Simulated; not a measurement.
Species: Cf II. Configuration: [Rn] 5f9 6d1.5 7p0.5 (fractional occupations, a model configuration). All-electron calculation, scalar-relativistic Kohn-Sham, r2SCAN, spin-unpolarised, spherical densities, finite nucleus; meta-GGA in the generalised Kohn-Sham scheme; Fermi nuclear charge, rms radius 5.84 fm (estimated from 0.836 A^(1/3) + 0.57 fm). Program: a radial shooting solver on a logarithmic mesh with Libxc functionals.

Local quantities along the radius. ELF = 1/(1 + alpha^2) is the electron localisation function; alpha = (tau - tau_W)/tau_unif compares the Pauli kinetic energy density with that of the uniform gas; s = |grad rho|/(2 (3 pi^2)^(1/3) rho^(4/3)) is the reduced gradient; r v_xc is r times the local exchange-correlation potential (hartree bohr, multiplicative part alone); 4 pi r^2 rho is in e/bohr. tau is taken from the large components.

r (bohr),ELF,alpha,s,r v_xc,4 pi r^2 rho
0.0005125,1.000,0.01500,1.336,-0.1449,13.23
0.0006014,1.000,0.01589,1.223,-0.1544,16.33
0.0007114,1.000,0.01701,1.118,-0.1665,20.28
0.0008348,1.000,0.01830,1.030,-0.1800,24.82
0.0009876,1.000,0.01995,0.9503,-0.1963,30.52
0.001159,1.000,0.02187,0.8853,-0.2142,36.95
0.001371,0.999,0.02440,0.8277,-0.2353,44.85
0.001609,0.999,0.02743,0.7821,-0.2578,53.53
0.001903,0.999,0.03152,0.7435,-0.2841,63.87
0.002233,0.999,0.03663,0.7149,-0.3115,74.80
0.002642,0.998,0.04379,0.6931,-0.3429,87.18
0.0031,0.997,0.05312,0.6800,-0.3751,99.47
0.003667,0.996,0.06687,0.6741,-0.4112,112.3
0.004304,0.993,0.08575,0.6758,-0.4475,123.7
0.005091,0.987,0.1153,0.6853,-0.4879,133.9
0.005974,0.976,0.1583,0.7009,-0.5286,140.9
0.007067,0.950,0.2294,0.7225,-0.5736,144.5
0.008294,0.898,0.3377,0.7439,-0.6140,144.1
0.009811,0.789,0.5178,0.7581,-0.6319,139.9
0.01151,0.626,0.7722,0.7480,-0.5957,133.8
0.01362,0.451,1.104,0.6901,-0.5541,127.8
0.01598,0.351,1.359,0.5797,-0.5938,126.0
0.01891,0.345,1.378,0.4343,-0.6933,131.2
0.02219,0.429,1.153,0.3256,-0.7280,144.3
0.02625,0.576,0.8581,0.2821,-0.8733,164.3
0.0308,0.695,0.6626,0.3012,-0.9772,183.6
0.03643,0.747,0.5822,0.3591,-1.048,195.7
0.04275,0.715,0.6316,0.4262,-1.084,193.5
0.05058,0.582,0.8481,0.4744,-1.067,178.4
0.05935,0.414,1.189,0.4450,-1.024,161.6
0.07021,0.350,1.361,0.3151,-0.9768,155.7
0.08239,0.450,1.105,0.2092,-1.213,167.2
0.09746,0.626,0.7736,0.2173,-1.430,186.2
0.1144,0.703,0.6505,0.3046,-1.534,190.4
0.1353,0.627,0.7715,0.4140,-1.480,168.8
0.1588,0.416,1.184,0.4382,-1.326,137.3
0.1878,0.317,1.468,0.2761,-1.196,121.0
0.2204,0.474,1.053,0.1538,-1.586,130.0
0.2607,0.675,0.6934,0.2147,-1.822,142.1
0.306,0.709,0.6403,0.3546,-1.846,130.2
0.3619,0.569,0.8711,0.5094,-1.640,95.03
0.4247,0.340,1.392,0.5310,-1.383,63.87
0.5024,0.332,1.420,0.3324,-1.325,50.11
0.5896,0.549,0.9061,0.2612,-1.640,48.50
0.6975,0.641,0.7489,0.3553,-1.690,44.59
0.8185,0.559,0.8888,0.4608,-1.578,35.58
0.9682,0.438,1.133,0.5090,-1.462,25.74
1.136,0.419,1.177,0.4994,-1.427,19.18
1.344,0.493,1.014,0.5272,-1.413,14.43
1.577,0.544,0.9148,0.6401,-1.361,10.45
1.866,0.496,1.009,0.8450,-1.214,6.580
2.19,0.339,1.395,1.113,-0.9559,3.707
2.59,0.149,2.389,1.418,-0.6888,1.830
3.04,0.059,3.999,1.576,-0.6437,0.9337
3.596,0.037,5.104,1.530,-0.5949,0.5203
4.22,0.041,4.823,1.537,-0.5705,0.3356
4.991,0.050,4.360,1.837,-0.5415,0.2124
5.858,0.047,4.508,2.498,-0.4803,0.1226
6.929,0.030,5.664,3.809,-0.3815,0.05619
8.131,0.013,8.663,6.189,-0.2787,0.02075
9.619,0.003,17.27,11.33,-0.1784,0.005304
11.29,0.001,43.09,22.39,-0.09905,0.001021
13.35,0.000,152.1,52.06,-0.04215,0.0001192

On this mesh the ELF has minima near r = 0.019, 0.070, 0.19, 0.50, 1.1 bohr, which separate the shells, and maxima near 0.036 (0.75), 0.11 (0.70), 0.31 (0.71), 0.70 (0.64), 1.6 (0.54).

Run time: the run behind this took 0.27 s (wall time) on one thread of Arm Neoverse N1. The host was shared, so the time is rough.
